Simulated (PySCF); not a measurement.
**Effect of structural changes**

The calculation used GIAO KT3/pcSseg-1 magnetisability, rotational g tensor and spin-rotation constants, non-relativistic, gas phase in PySCF 2.14.0. Geometry: GFN2-xTB.

Each molecule in one low-energy conformer. The parent is N#CC1=COC(=O)C1.

The calculation is non-relativistic, which matters for the atoms heavier than Zn.

**Question.** How does the isotropic susceptibility change along this series?
- N#CC1=COC(=O)C1 (base)
- N#CC1=COC(=O)[SiH2]C1 (SiH2 inserted into a C-C bond)
- N#CC1=COC(=O)[SiH2]1 (C replaced by Si)
- N#CC1=COCC(=O)C1 (CH2 inserted into a O-C bond)
- N#C[SiH2]C1=COC(=O)C1 (SiH2 inserted into a C-C bond)
- CC[C@@H]1C(=O)OC=C1C#N (H on C replaced by C2H5)
- N#CC1=C(Br)OC(=O)C1 (H on C replaced by Br)
- N#CCC1=COC(=O)C1 (CH2 inserted into a C-C bond)
- C=C[C@H]1C(=O)OC=C1C#N (H on C replaced by vinyl)
- N#CC1=C(F)OC(=O)C1 (H on C replaced by F)
- N#CC1=C(C#N)OC(=O)C1 (H on C replaced by CN)

**Answer.** 
| molecule | χ, cgs (10⁻⁶ cm³/mol) | magnetisability anisotropy (10⁻³⁰ J/T²) |
| --- | --- | --- |
| N#CC1=COC(=O)C1 | -50.9 | 208 |
| N#CC1=COC(=O)[SiH2]C1 | -65.3 | 94 |
| N#CC1=COC(=O)[SiH2]1 | -53.8 | 193 |
| N#CC1=COCC(=O)C1 | -56.4 | 221 |
| N#C[SiH2]C1=COC(=O)C1 | -66.8 | 202 |
| CC[C@@H]1C(=O)OC=C1C#N | -74.5 | 196 |
| N#CC1=C(Br)OC(=O)C1 | -76.5 | 113 |
| N#CCC1=COC(=O)C1 | -62.4 | 343 |
| C=C[C@H]1C(=O)OC=C1C#N | -65.8 | 305 |
| N#CC1=C(F)OC(=O)C1 | -56.1 | 148 |
| N#CC1=C(C#N)OC(=O)C1 | -60.7 | 107 |

The isotropic susceptibility is lowest for N#CC1=C(Br)OC(=O)C1 and highest for N#CC1=COC(=O)C1.

Cost: 11 timed runs behind this (inputs of 11 to 17 atoms) took 25 to 63 s of wall time each (median 45 s), on one thread of Arm Neoverse N1 or Arm Neoverse V1. The hosts were shared with other jobs, which can slow a run.
